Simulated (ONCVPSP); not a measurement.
**Building the ONCV potential for Pb (Z = 82) (PBE, fully relativistic).**

| Item | Value |
| --- | --- |
| Element | lead (Pb) |
| Generator | ONCVPSP 4.0.1 |
| Type | optimised norm-conserving Vanderbilt (ONCV) |
| Functional | PBE |
| Relativity | fully relativistic |
| Frozen core | [Xe] 4f14 5d10 |
| Valence charge | 4 |
| Reference configuration | 6s1 6p3 |
| Partial waves | 6s: rc 1.60 bohr, ncon 3, nbas 8, qcut 3.8 1/bohr, 2 projectors, debl 0.9 Ha; 6p: rc 2.25 bohr, ncon 3, nbas 7, qcut 3.4 1/bohr, 3 projectors, debl 1 Ha |
| Local potential | polynomial inside 1.10 bohr (lpopt 5, dvloc0 0 Ha) |
| Core correction | Teter function, fcfact 5.25, rcfact 1.45 |

Open shells are filled in proportion to 2j + 1.

All-electron outer shells of the reference configuration (PBE, scalar-relativistic, ld1.x):

```csv
shell,level (eV),outermost node (bohr),outermost maximum (bohr)
5p,-87.65,0.49,0.88
5d,-22.87,0.52,1.07
6s,-13.14,1.01,1.95
6p,-4.22,1.18,2.60
```

(1) Does the generator finish with these settings?

Results:

(1) No. ONCVPSP 4.0.1 stopped with "oncvpsp_r: lschvkbb convergence ERROR, n= 2 l= 1": the bound-state solver with the separable projectors failed.

The ONCVPSP run behind this lasted 2.3 s of wall time on one thread (processor not recorded).
